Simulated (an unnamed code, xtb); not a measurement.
**CH3AlFO: 3 structures ranked**

3 gas-phase structures of CH3AlFO, found in a search over its isomers (lower ones may exist). Each was relaxed with GFN2-xTB; where two conformers were screened, the lower at r2SCAN-D4/def2-SVP is listed:

A. `[CH2][O][AlH][F]`, a doublet
B. `C[O][Al][F]`, a doublet
C. `[CH2][Al]([OH])[F]`, a doublet

Task: Estimate their order in r2SCAN-D4/def2-SVP energy at these geometries, lowest first.

Result: Calculated order at r2SCAN-D4/def2-SVP: C (0.0), A (17.6), B (20.6) kcal/mol.

Energies above the lowest of each column, in kcal/mol; the last columns are at BLYP-D3(BJ)/def2-SVP geometries and were run for some of them only (a dash: not run or not comparable):

```csv
structure,GFN2-xTB,HF/STO-3G,r2SCAN-D4/def2-SVP,BLYP-D3(BJ)/def2-SVP,CCSD(T)/def2-SVP + ΔMP2/def2-TZVPP
C,23.9,0.7,0.0,0.0,0.0
A,14.0,0.0,17.6,13.2,23.2
B,0.0,56.4,20.6,–,–
```

CCSD(T)/def2-SVP + ΔMP2/def2-TZVPP puts C lowest of those it was run on; GFN2-xTB picks B, HF/STO-3G picks A. Flexible structures stand in one conformer each, not always the lowest. Frequencies (BLYP-D3(BJ)/def2-SVP) were run for A, C alone. The ΔMP2 step shifts differences by up to 4.7 kcal/mol, which makes them less sure. Open shells are spin-unrestricted. ΔMP2 is the change of the MP2 energy from the smaller to the larger basis.

Programs: unnamed code, xtb 6.7.1.

Wall-clock times with 7 atoms in the input: unnamed code (14 runs), 0.43 s to 2.2 min each. They ran on one thread of Intel Xeon at 2.5 GHz (Skylake/Cascade Lake). Each time covers all that its run computed. The hosts were shared, and the unnamed code was a development build.
